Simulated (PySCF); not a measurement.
Steps of a relaxation of Eu(OCH3)2

Eu(OCH3)2 (singlet in the valence; each metal's 4f electrons, 7 of them, lie in its core potential, out of spins and levels; a saddle point, relaxed within its symmetry). PySCF 2.14.0, RKS PBE0, Eu lcecp-0-SVP with ECP53, O def2-SVP, C def2-SVP, H def2-SVP; non-relativistic Hamiltonian with scalar-relativistic core potentials where named; density fitting; no spin-orbit coupling. Origin of the start: template. Columns: position (Å) and force (eV/Å). Energies are counted from the last step; some of the 4 steps are shown. Forces carry noise of the integration grid, about 0.01 to 0.03 eV/Å.

Run from Python with OMP_NUM_THREADS=2. Where DIIS fails, smearing, a level shift and second-order steps follow.
It took 16 s on 2 threads of Arm Neoverse V2, with other jobs on the host, from the converged density of the start.

```xyz
11
step 0  E = 0.156 eV
Eu    0.0000    0.0000    0.0000     0.00    0.00    0.00
O     0.0000    0.0000    2.2218     0.00    0.00    0.42
C     0.0000    0.0000    3.6318     0.00    0.00   -2.41
H    -1.0277    0.0000    3.9951    -0.46    0.00    0.56
H     0.5138   -0.8900    3.9951     0.23   -0.39    0.56
H     0.5138    0.8900    3.9951     0.23    0.39    0.56
O     0.0000    0.0000   -2.2218     0.00    0.00   -0.42
C     0.0000    0.0000   -3.6318     0.00    0.00    2.41
H    -1.0277    0.0000   -3.9951    -0.46    0.00   -0.56
H     0.5138    0.8900   -3.9951     0.23    0.39   -0.56
H     0.5138   -0.8900   -3.9951     0.23   -0.39   -0.56
```

```xyz
11
step 1  E = 0.009 eV
Eu    0.0000    0.0000    0.0000     0.00    0.00    0.00
O     0.0000    0.0000    2.2116     0.00    0.00    0.16
C     0.0000    0.0000    3.5935     0.00    0.00   -0.62
H    -1.0264    0.0000    4.0135    -0.06    0.00    0.12
H     0.5132   -0.8889    4.0135     0.03   -0.05    0.12
H     0.5132    0.8889    4.0135     0.03    0.05    0.12
O     0.0000    0.0000   -2.2116     0.00    0.00   -0.16
C     0.0000    0.0000   -3.5935     0.00    0.00    0.62
H    -1.0264    0.0000   -4.0135    -0.06    0.00   -0.12
H     0.5132    0.8889   -4.0135     0.03    0.05   -0.12
H     0.5132   -0.8889   -4.0135     0.03   -0.05   -0.12
```

```xyz
11
step 2  E = 0.000 eV
Eu    0.0000    0.0000    0.0000     0.00    0.00    0.00
O     0.0000    0.0000    2.2077     0.00    0.00   -0.08
C     0.0000    0.0000    3.5771     0.00    0.00    0.08
H    -1.0238    0.0000    4.0159     0.00    0.00   -0.01
H     0.5119   -0.8867    4.0159     0.00    0.00   -0.01
H     0.5119    0.8866    4.0159     0.00    0.00   -0.01
O     0.0000    0.0000   -2.2077     0.00    0.00    0.08
C     0.0000    0.0000   -3.5771     0.00    0.00   -0.08
H    -1.0238    0.0000   -4.0159     0.00    0.00    0.01
H     0.5119    0.8866   -4.0159     0.00    0.00    0.01
H     0.5119   -0.8867   -4.0159     0.00    0.00    0.01
```

Q: Where does the relaxation end?

A: It converges at step 3 in D3h:
```xyz
11
step 3  E = 0
Eu    0.0000    0.0000    0.0000
O     0.0000    0.0000    2.2067
C     0.0000    0.0000    3.5781
H    -1.0242    0.0000    4.0151
H     0.5121   -0.8870    4.0151
H     0.5121    0.8870    4.0151
O     0.0000    0.0000   -2.2067
C     0.0000    0.0000   -3.5781
H    -1.0242    0.0000   -4.0151
H     0.5121    0.8870   -4.0151
H     0.5121   -0.8870   -4.0151
```

Q: How did the contacts change?

A: 
| contact | start (Å) | end (Å) |
| --- | --- | --- |
| Eu1–O2 (OCH3) | 2.222 | 2.207 |
| Eu1–O7 (OCH3) | 2.222 | 2.207 |


An lcecp potential fixes the number of 4f electrons, so in runs with it no electron can move into or out of that shell.
